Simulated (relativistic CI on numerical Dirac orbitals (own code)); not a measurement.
Radial Dirac CI calculation of Ds³⁺.

Command:

```sh
python run_levels.py task.json out
```

Input:

```
atom Ds  Z=110  charge=3  electrons=107
nucleus A=282  rms_radius_fm=6.0522
hamiltonian dirac-coulomb  breit=on  qed=on  c_scale=1
orbitals kli  potential=per-configuration
slater_scale 1
correlation none
mixing on
grid step=0.02 r_max=80.9
scf mixing=0.4 start=green max_iterations=30 tolerance=1e-10 node_fill=0.05
configurations
  [Rn] 5f14 6d5 7s2
end
```

Output:

```
SCF 1: [Rn] 5f14 6d5 7s2
 iter      energy (Ha)   residual   last orbital (Ha)
    1    -44947.957174   3.55e+00     -2.60145
    2    -45024.959609   1.57e+00     -1.72150
    3    -45032.971536   5.11e-01     -1.47902
    4    -45033.958850   1.69e-01     -1.49308
    5    -45034.019327   2.75e-02     -1.46459
    6    -45034.017425   1.75e-02     -1.45842
    7    -45034.021303   5.11e-03     -1.46088
    8    -45034.022820   7.34e-04     -1.46222
    9    -45034.022758   2.98e-04     -1.46201
   10    -45034.022693   4.89e-06     -1.46193
   11    -45034.022693   5.47e-07     -1.46193
   12    -45034.022692   1.57e-07     -1.46193
   13    -45034.022692   2.02e-09     -1.46193
   14    -45034.022692   1.73e-09     -1.46193
   15    -45034.022692   5.05e-10     -1.46193
   16    -45034.022692   2.41e-10     -1.46193
   17    -45034.022692   5.60e-11     -1.46193
orbital energies (Ha): 5f5/2 -3.6084  5f7/2 -3.4140  6s -5.7686  6p1/2 -4.4636  6p3/2 -3.0915  7s -1.4619  6d3/2 -1.6024  6d5/2 -1.4862
configuration averages (Ha): Dirac-Coulomb, Breit, QED
  6d5                         -45034.022692   74.129520   53.211833
levels: no., configuration, term, J, E (cm-1), weight
   1 6d5                    6S   5/2              0.0  0.54
   2 6d5                    2F   5/2          15643.5  0.26
   3 6d5                    4G   7/2          25606.4  0.48
   4 6d5                    4D   3/2          26478.5  0.43
   5 6d5                    4G   11/2         27511.9  0.54
   6 6d5                    4G   9/2          30024.3  0.60
   7 6d5                    4D   5/2          30393.5  0.36
   8 6d5                    4P   1/2          32384.2  0.59
   9 6d5                    4F   7/2          37558.5  0.25
  10 6d5                    2D   5/2          39844.5  0.38
  11 6d5                    4D   7/2          43939.6  0.39
  12 6d5                    2I   11/2         44596.8  0.60
  13 6d5                    2D   3/2          44987.6  0.51
  14 6d5                    4D   1/2          47085.2  0.71
lowest total energy -44906.934799 Ha
end: converged
```

Against the reference input this run has: grid step 0.02, iteration limit 30, SCF tolerance 1e-10. The reference run ends at -44906.935134 Ha with Breit and QED terms.

With so few configurations and no correlation, terms lie too far apart (by 10 to 50 % or more near neutrality), their order can be wrong, and levels of other configurations are missing.
